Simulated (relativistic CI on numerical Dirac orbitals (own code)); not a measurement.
**Sensitivity of the levels of Bk55+ to α and to the nuclear radius**

These numbers are calculated, not measured: Dirac-Coulomb-Breit CI, orbitals from a KLI potential per configuration, derivatives by finite differences, unscaled Slater integrals, QED left out (own radial code, finite nucleus).

CI space (outside the closed core [Ar] 3d10): 4s2.4p6.4d6, 4s2.4p6.4d5.4f, 4s2.4p4.4d8, 4s.4p6.4d7, 4p6.4d8, 4s2.4p6.4d5.5s, 4s2.4p6.4d4.5s2, 4s.4p6.4d6.5s. Levels of other configurations are missing.

With x = (α/α₀)² − 1 an excitation energy changes as ω = ω₀ + qx; K = 2q/ω₀ is the relative enhancement. Terms are leading LS components, so labels can repeat. The field-shift factor is F = δν/δ⟨r²⟩ for the transition from the lowest level.

Lowest level 4s2.4p6.4d6 3F_4.

```tsv
Level	ω₀ (cm⁻¹)	q (cm⁻¹)	F (GHz/fm²)
4s2.4p6.4d6 3P_2	34682	4510	-2.96
4s2.4p6.4d6 3P_0	124495	16890	2.73
4s2.4p6.4d6 5D_3	564062	626200	62.5
4s2.4p6.4d6 5D_4	569276	618900	63.4
4s2.4p6.4d6 5D_1	585221	627700	62.4
4s2.4p6.4d6 3G_5	611817	616900	64.1
4s2.4p6.4d6 3H_6	615819	614800	65.4
4s2.4p6.4d6 3F_2	639066	623000	59.6
4s2.4p6.4d6 3D_3	649115	622900	63.2
4s2.4p6.4d6 3P_0	685673	620100	62.1
4s2.4p6.4d6 3P_1	713358	629400	63.5
4s2.4p6.4d6 1G_4	717385	625800	65.8
4s2.4p6.4d6 1D_2	720450	633800	64.6
```

At this charge energies of transitions that change n are usually good to better than 1 %, and those within a shell (Δn = 0) to a few per cent.

(1) Which transition from the lowest level has the largest |K|?

Answers

(1) 4s2.4p6.4d6 5D_3 at 564062 cm⁻¹, K = 2.22.
